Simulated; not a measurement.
Oligo(thienothiophene): gap (eV) against size, from the program at PBE0-D4/def2-SVP, gas phase, singlets. n counts repeat units. The structures are stationary points that may keep the symmetry of their start.

```tsv
species	geometry	n	1/n	gap (eV)
C36H14S12	PBE-D4/def2-SVP	6	0.167	2.50
C42H16S14	PBE-D4/def2-SVP	7	0.143	2.43
C48H18S16	PBE-D4/def2-SVP	8	0.125	2.38
C54H20S18	PBE-D4/def2-SVP	9	0.111	2.34
```

Q: Fit a straight line in 1/n and predict the value for C60H22S20 (n = 10, PBE-D4/def2-SVP geometry).

A: With x = 1/n and y = gap (eV): mean x = 0.1365, mean y = 2.412; Σ(x − x̄)(y − ȳ) = 0.005005, Σ(x − x̄)² = 0.001755; slope b = 2.852, intercept a = ȳ − b·x̄ = 2.023. The residuals of the fitted rows reach 0.00. At x = 0.100 the line gives 2.023 + (2.852 × 0.100) = 2.31; the run gave 2.38, 0.07 more than the line. R² of the fitted rows is 1.00. The intercept, 2.023 eV, is the line's value for infinite size, a rough extrapolation from members this small. The gap is the Kohn–Sham HOMO–LUMO difference.

Timing: 23 timed runs behind this (inputs of 62 to 102 atoms) needed 9.5 s to 2.6 min of wall time each (median 33 s), on one NVIDIA H100 GPU, with 5 to 11 threads of AMD EPYC 7R13. The hosts and some GPUs were shared with other jobs. The program was a development build.
